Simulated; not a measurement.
Total energies of [WS(SMe)4]- (C4H12S5W⁻) from the program at PBE-D4/def2-SVP, gas phase (1 Eh = 27.2114 eV = 2625.5 kJ/mol). The reference geometry is relaxed at r2SCAN-D4/def2-SVP.

```csv
state,geometry,energy (Eh)
charge -1 doublet,reference,-2216.20728
charge 0 singlet,reference,-2216.13275
charge 0 singlet,relaxed at r2SCAN-D4/def2-SVP,-2216.13879
```

In the def2 sets W takes a core potential; there is no spin–orbit coupling.

(1) Work out the vertical ionisation energy to the singlet.

(2) How much does the charge 0 singlet relax, and what is the adiabatic ionisation energy?

(1) E(charge 0 singlet) − E(charge -1 doublet) = -2216.13275 − (-2216.20728) = 0.07453 Eh = 2.03 eV. For comparison, −ε of the highest occupied level of the spin that leaves is -0.26 eV at this level, 2.29 eV less.

(2) Relaxation: -2216.13275 − (-2216.13879) = 0.00604 Eh = 0.16 eV. Adiabatic ionisation energy: 0.06849 Eh = 1.86 eV, without zero-point energy. 

At PBE-D4/def2-SVP the highest occupied level of the charge -1 doublet lies above zero (up to 0.26 eV). By energy differences its removal costs 2.03 eV (vertical, to the charge 0 singlet, at PBE-D4/def2-SVP); self-interaction error and the lack of diffuse functions both raise the level.

Cost: 3 timed runs behind this (PBE-D4/def2-SVP single point; inputs of 22 atoms) took 4 to 7.5 s of wall time each, on 4 threads of Intel Xeon at 2.6 GHz. Launch command: `dft run in.yaml --threads 4 --pin off --events-out ev --progress --plain --max-ram 6963MiB`. The hosts were shared, and the program was a development build.
